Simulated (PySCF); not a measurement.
Choosing a molecule for a target property.

Species are written as SMILES; each is one conformer at its optimised geometry, gas phase, non-relativistic unless stated. Electronic properties by PySCF.

Dipoles, sizes and rotational constants follow the conformer. The torsions of the flexible species, by atom-mapped SMILES:
- `[CH3:1]/[CH:2]=[CH:3]/[P@:4]([CH3:5])(=[NH:6])[C:7]([F:8])([F:9])[F:10]`: C2–C3–P4–C5 135°, C3–P4–C7–F8 71°
- `[CH:1]#[C:2][CH2:3][P@@H:4](=[S:5])[c:6]1[cH:7][cH:8][s:9][cH:10]1`: C2–C3–P4–S5 -174°, C3–P4–C6–C7 -93°
- `[SiH3:1][CH2:2][CH2:3][SiH2:4][C@@H:5]([Cl:6])[CH:7]1[CH2:8][CH2:9]1`: Si1–C2–C3–Si4 72°, C2–C3–Si4–C5 173°, C3–Si4–C5–Cl6 -63°, Si4–C5–C7–C8 85°
- `[CH3:1][O:2]/[C:3]([C:4]#[N:5])=[CH:6]\[C:7]([F:8])([F:9])[F:10]`: C1–O2–C3–C4 -1°, C3–C6–C7–F8 -178°
- `[CH3:1][O:2][CH2:3][C@@H:4]([CH3:5])[O:6][C@H:7]1[CH:8]=[CH:9][CH2:10]1`: C1–O2–C3–C4 177°, O2–C3–C4–C5 159°, C3–C4–O6–C7 69°, C4–O6–C7–C8 165°
- `[CH3:1][CH2:2][n:3]1[n:4][n+:5]([CH3:6])[c:7]([SiH3:8])[c:9]1[F:10]`: C1–C2–N3–N4 -101°

(1) Wanted: dipole moment between 1.7 D and 3.5 D (PBE0/pcSseg-1) and HOMO energy below -7.8 eV (PBE0/pcSseg-1), at GFN2-xTB geometries. Which candidate meets both?
A. `CO/C(C#N)=C\C(F)(F)F`
B. `COC[C@@H](C)O[C@H]1C=CC1`
C. `[P@@](=N)(C)(/C=C/C)C(F)(F)F`
D. `C#CC[P@@H](=S)C1=CSC=C1`
E. `[SiH3]CC[SiH2][C@@H](Cl)C1CC1`

(2) Wanted: smallest rotational constant between 0.43 GHz and 0.65 GHz (GFN2-xTB) and HOMO–LUMO gap above 6 eV (PBE0/pcSseg-1), at GFN2-xTB geometries. Which candidate meets both?
A. `C/C=C/[P@](C)(=N)C(F)(F)F`
B. `c1(cscc1)[P@@H](CC#C)=S`
C. `[SiH3]CC[SiH2][C@@H](Cl)C1CC1`
D. `CCn1n[n+](C)c([SiH3])c1F`

## Answers

(1) A. Computed values:
| species | dipole moment | HOMO energy |
| --- | --- | --- |
| [SiH3]CC[SiH2][C@@H](Cl)C1CC1 | 1.49 D | -7.67 eV |
| COC[C@@H](C)O[C@H]1C=CC1 | 1.81 D | -6.98 eV |
| CO/C(C#N)=C\C(F)(F)F | 2.10 D | -7.98 eV |
| [P@@](=N)(C)(/C=C/C)C(F)(F)F | 3.10 D | -6.87 eV |
| C#CC[P@@H](=S)C1=CSC=C1 | 3.99 D | -6.70 eV |

(2) D. Computed values:
| species | smallest rotational constant | HOMO–LUMO gap |
| --- | --- | --- |
| [SiH3]CC[SiH2][C@@H](Cl)C1CC1 | 0.385 GHz | 8.02 eV |
| c1(cscc1)[P@@H](CC#C)=S | 0.468 GHz | 5.59 eV |
| CCn1n[n+](C)c([SiH3])c1F | 0.606 GHz | 6.82 eV |
| C/C=C/[P@](C)(=N)C(F)(F)F | 0.686 GHz | 6.24 eV |

Time and hardware: 6 timed runs behind this (PBE0/pcSseg-1 NMR shielding; inputs of 14 to 24 atoms) took 31 s to 1.9 min of wall time each (median 52 s), on one thread of various AMD EPYC and Arm Neoverse processors (where recorded). Some hosts were shared with other jobs, which can slow a run.
